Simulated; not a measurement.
Ideal-gas functions of `O[SiH2]I` at 400 K and 1 bar, from a frequency run at PBE0-D4/def2-TZVP.

Molar mass 174.01 g/mol, point group C1 (symmetry number 1), electronic degeneracy 1, moments of inertia 27.641, 267.796, 288.511 u Å². Harmonic wavenumbers (cm⁻¹, unscaled): 172, 263, 367, 561, 711, 831, 874, 922, 960, 2238, 2281, 3916.

Use S(trans) = R[1.5 ln M + 2.5 ln T − 1.1517]; rotational temperatures θ = 24.2544 K / I; S(rot) = R[ln(√π/σ · √(T³/θAθBθC)) + 1.5]; for each mode x = 1.438777 ν̃/T, S = R[x/(eˣ − 1) − ln(1 − e⁻ˣ)] and H = RT x/(eˣ − 1); 1 cm⁻¹ = 0.0119627 kJ/mol; R = 8.31446 J/(mol·K).

By hand: the entropy, in J/(mol·K).

Translation 179.3. Rotation: θ = 0.8775, 0.0906, 0.0841 K, giving 112.8. Vibration, mode by mode: 12.44, 9.08, 6.58, 3.76, 2.46, 1.75, 1.54, 1.35, 1.21, 0.02, 0.02, 0.00, in all 40.2. Electronic 0.0. Sum 332.3 J/(mol·K).

By hand: H − E and G − E in kJ/mol, counted from the electronic energy.

Zero-point energy ½ × 14096 × 0.0119627 = 84.3; thermal vibration 9.5; translation, rotation and pV give 4 RT = 13.3. H − E = 107.1 kJ/mol, and G − E = 107.1 − 400 × 332.3/1000 = -25.8 kJ/mol.

Vibration gives 12 % of the entropy. The sum counts one conformer and one mirror image; others add a mixing term.

Wall times of runs on this molecule (6 atoms): PBE0-D4/def2-TZVP vibrational analysis, 1.7 min; PBE0-D4/def2-TZVP relaxation, 1.9 min. They ran on 2 threads of AMD EPYC. The hosts were shared, and the program was a development build.
